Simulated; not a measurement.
Saddle point of CH$_{4}$F$_{2}$OSi, closed shell (CH₄F₂OSi ([CH3][Si]([OH])([F])[F]) → SiOF₂ ([O][Si]([F])[F]) + CH₄; bonds formed: C2–H4; bonds broken: Si1–C2, O3–H4), PBE0-D4/def2-TZVP structure:

Si1  (-0.823, 0.151, 0.712)
C2  (0.786, -0.114, -0.579)
O3  (-1.893, -0.167, -0.349)
H4  (-0.476, -0.233, -0.846)
F5  (-0.560, 1.595, 1.282)
F6  (-0.470, -0.814, 1.906)
H7  (1.318, -0.863, 0.008)
H8  (1.239, 0.874, -0.509)
H9  (0.878, -0.428, -1.626)
(Å)

Energies are electronic, without zero-point energy. Barriers and step energies count from the start structure reached by relaxing down the imaginary mode; all methods use the PBE0-D4 structures, on which another method's saddle can fall below an end. Basis: def2-TZVPP, with def2-QZVPP for the basis limit; cores frozen in the correlated methods. B3LYP uses VWN-RPA correlation. Extrapolation: Hartree–Fock as exp(−7.88 √X), correlation as X^−2.97.

| method | barrier (kJ/mol) | step energy (kJ/mol) |
| --- | --- | --- |
| SPW92 | 252.3 | 227.1 |
| PBE-D4 | 263.5 | 207.2 |
| BLYP-D4 | 277.0 | 196.4 |
| r2SCAN-D4 | 279.9 | 221.8 |
| B97M-V | 292.9 | 222.0 |
| PBE0-D4 | 291.0 | 233.5 |
| B3LYP-D4 | 297.9 | 219.7 |
| r2SCAN0-D4 | ? | 240.7 |
| BHLYP-D4 | 328.5 | 246.0 |
| CAM-B3LYP-D4 | 305.8 | 232.6 |
| wB97X-V | 303.6 | 234.4 |
| wB97M-V | ? | 229.4 |
| B2PLYP | 298.0 | 219.7 |
| PBE-QIDH | 303.3 | 240.8 |
| RPA on PBE | ? | 217.2 |
| HF | 373.2 | 262.2 |
| MP2 | 294.5 | 222.5 |
| CCSD | 318.1 | 236.2 |
| CCSD(T) | 304.8 | 228.0 |

(1) Fill in the withheld barriers. (An estimate is asked for; the value comes from the calculation.)

No T1 diagnostic of these runs exceeds 0.015.

## Answers

(1) Computed: r2SCAN0-D4 300.0; RPA on PBE 299.4; wB97M-V 299.7 kJ/mol. Each is the energy of the saddle less that of the start structure, by the same method.

For comparison, the barrier by CCSD(T) at an estimated basis limit (MP2 extrapolated from triple and quadruple zeta, plus CCSD(T) − MP2 in triple zeta) is 303.5 kJ/mol.

Labels in which every atom is bracketed show which atoms are joined, not bond orders.

For scale, one of the runs: CCSD(T)/def2-TZVPP, 222 basis functions, launched by `dft run in.yaml --threads 4 --pin off --events-out ev --progress --plain --max-ram 9574MiB`. The run took 2.1 min on 4 CPU threads of an Intel Xeon (shared host), with 3.7 GiB of host memory at its peak.
